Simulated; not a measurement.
```yaml
crystal:
  periodic: [false, false, false]
  atoms:
    - {symbol: Hf, position_ang: [0.348134, -0.161586, 0.614916]}
    - {symbol: C, position_ang: [-0.487414, -1.133758, 2.486817]}
    - {symbol: H, position_ang: [-1.355491, -1.805987, 2.293915]}
    - {symbol: H, position_ang: [-0.819757, -0.400601, 3.257947]}
    - {symbol: H, position_ang: [0.294622, -1.766550, 2.969764]}
    - {symbol: C, position_ang: [2.237266, 0.643767, 1.523032]}
    - {symbol: H, position_ang: [2.753480, -0.145859, 2.116374]}
    - {symbol: H, position_ang: [2.058593, 1.502787, 2.209595]}
    - {symbol: H, position_ang: [2.957499, 0.996914, 0.749092]}
    - {symbol: N, position_ang: [-1.652683, 0.879214, 0.581728]}
    - {symbol: C, position_ang: [-2.953053, 0.741670, 1.187368]}
    - {symbol: C, position_ang: [-1.139553, 2.078889, 0.249934]}
    - {symbol: C, position_ang: [-1.903355, 3.367189, 0.437660]}
    - {symbol: N, position_ang: [0.112848, 1.986149, -0.200139]}
    - {symbol: C, position_ang: [0.937883, 3.125443, -0.509537]}
    - {symbol: H, position_ang: [-3.053327, 1.286676, 2.157003]}
    - {symbol: H, position_ang: [-3.149573, -0.326885, 1.398197]}
    - {symbol: H, position_ang: [-3.772528, 1.103745, 0.523175]}
    - {symbol: H, position_ang: [-2.061032, 3.559330, 1.519572]}
    - {symbol: H, position_ang: [-2.909072, 3.292340, -0.022440]}
    - {symbol: H, position_ang: [-1.375584, 4.235266, 0.004423]}
    - {symbol: H, position_ang: [1.885349, 2.777874, -0.967390]}
    - {symbol: H, position_ang: [1.217699, 3.729285, 0.387279]}
    - {symbol: H, position_ang: [0.460613, 3.819208, -1.240414]}
    - {symbol: N, position_ang: [0.982177, -2.209556, -0.058271]}
    - {symbol: C, position_ang: [1.370590, -3.495989, 0.461763]}
    - {symbol: C, position_ang: [0.746387, -1.987961, -1.363749]}
    - {symbol: C, position_ang: [0.921298, -3.051098, -2.417709]}
    - {symbol: N, position_ang: [0.331222, -0.739241, -1.588672]}
    - {symbol: C, position_ang: [-0.008082, -0.201670, -2.879611]}
    - {symbol: H, position_ang: [0.631803, -4.301115, 0.233552]}
    - {symbol: H, position_ang: [1.453997, -3.436077, 1.564081]}
    - {symbol: H, position_ang: [2.359386, -3.839540, 0.074172]}
    - {symbol: H, position_ang: [0.194090, -3.873270, -2.250468]}
    - {symbol: H, position_ang: [1.932328, -3.501706, -2.348597]}
    - {symbol: H, position_ang: [0.773842, -2.655196, -3.438340]}
    - {symbol: H, position_ang: [-0.242720, 0.874336, -2.761026]}
    - {symbol: H, position_ang: [-0.902314, -0.688495, -3.336647]}
    - {symbol: H, position_ang: [0.824401, -0.277940, -3.618338]}
basis:
  gaussian: {orbitals: def2-SVP}
total_charge: 1
magnetization: {spin_polarized: true, initial_magnetization: 1}
hamiltonian: {xc: {name: PBE-QIDH}}
```

```sh
$ dft run in.yaml --threads 2 --pin off --events-out ev --progress --plain --max-ram 20480MiB --backend cuda --devices 0, --max-vram 18GiB
```

Shortened log:

```
Functional definition: PBE-QIDH
3624 factors; integrals over basis functions are off by at most 1.2e-3 eV
mean field evaluation 1: about -17942.8228 eV, gradient 5.4e1 eV
mean field evaluation 2: about -17942.8337 eV, gradient 5.4e1 eV
mean field evaluation 4: about -17956.9867 eV, gradient 8.8e0 eV
mean field evaluation 8: about -17957.5521 eV, gradient 1.6e0 eV
mean field evaluation 16: about -17957.7432 eV, gradient 4.3e-2 eV
mean field evaluation 32: about -17957.7433 eV, gradient 2.1e-5 eV
mean field -17957.74329647 eV, -659.9348939496 hartree, gradient 2.0e-6 eV, S^2 0.875366; 0 other end points of the search recorded, 0 dependent functions left out
14 core orbitals not correlated: weight in the atoms' cores, before any rotation towards them, 1.000 or more for the frozen orbitals, at most 0.000 for the correlated occupied ones
reference -17957.74331927 eV, -659.9348947877 hartree; 48, 47 occupied and 286, 287 virtual orbitals, 3624 factors
second order -70.53125269 eV of doubles, -0.00000000 eV of singles
Total energy: -17981.25373684 eV, -660.7988866973 hartree
```

Run time 8.5 s (2 threads of AMD EPYC 7R13 on a shared host and a share (18 GiB) of an NVIDIA H100 80GB HBM3), peak host memory 1.9 GiB.

In the def2 sets Hf takes a core potential; there is no spin–orbit coupling. Correlated methods freeze 14 core orbitals; core or outer-core shells of Hf are correlated, in sets that lack core-valence functions. The charge 1 doublet is spin-contaminated (final ⟨S²⟩ up to 0.88, 0.75 for a pure state).
